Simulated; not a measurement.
Isolated molecules relaxed with PBE0-D4/def2-TZVP; ΔE leaves out vibrations. CCSD(T)/CBS adds triple-zeta CCSD(T) − MP2 to the extrapolated MP2 energy (def2 sets, frozen cores). Each species was taken in one conformer, which may not be the lowest.

Consider the isomerisation: `C=COBC` → `B/C(O)=C/C`.

`C=COBC`:

Cartesian coordinates in Å:
```
C 1.501 1.103 0.277
C 1.465 -0.219 0.293
O 0.746 -0.991 -0.566
B -0.603 -0.962 -0.751
C -1.603 -0.101 0.081
H 2.141 1.629 0.972
H 0.915 1.683 -0.426
H 2.070 -0.811 0.974
H -0.977 -1.688 -1.630
H -2.470 -0.707 0.363
H -2.004 0.696 -0.558
H -1.181 0.367 0.971
```

`B/C(O)=C/C`:

Z-matrix (Å, degrees):
```
C
C 1 1.482
H 1 1.095 2 110.6
H 1 1.095 2 110.5 3 117.3
H 1 1.089 2 111.7 3 -121.4
C 2 1.351 1 125.8 3 121.7
H 2 1.084 1 118.2 3 -58.3
O 6 1.371 2 118.3 1 0.0
B 6 1.523 2 119.9 1 179.9
H 8 0.960 6 108.0 2 -179.9
H 9 1.194 6 119.6 2 0.1
H 9 1.202 6 120.4 2 -179.9
```

| level | ΔE (kJ/mol) |
| --- | --- |
| MP2/def2-TZVPP | 135.4 |
| CCSD(T)/def2-TZVPP | 136.7 |

**Question.** What does CCSD(T)/CBS give? (Estimate.)

**Answer.** The program gave: +135.7 kJ/mol. The listed levels differ from it by -0.3, 1.0 kJ/mol.

Largest T1 diagnostic among the species: 0.013.

In def2-TZVPP, CCSD(T) changes the Hartree–Fock value by −5.7 kJ/mol (the triples alone add −2.3 kJ/mol) and MP2 changes it by −7.0 kJ/mol. From PBE to PBE0 (25 % exact exchange), in def2-TZVPP and without D4, ΔE moves by +3.7 kJ/mol.

CCSD(T)/CBS has its own doubt, a few kJ/mol and more with outer-core shells, so smaller differences from it don't rank the levels.

Wall times of runs on species here (12 atoms): PBE0-D4/def2-TZVPP single point (2 runs), 2.3 to 2.7 s each; PBE0-D4/def2-TZVP relaxation (2 runs), 26 to 96 s each; CCSD(T)/def2-TZVPP single point (2 runs), 2.3 to 2.7 min each. They ran on 4 threads of Arm Neoverse V1. The hosts were shared, and the program was a development build.
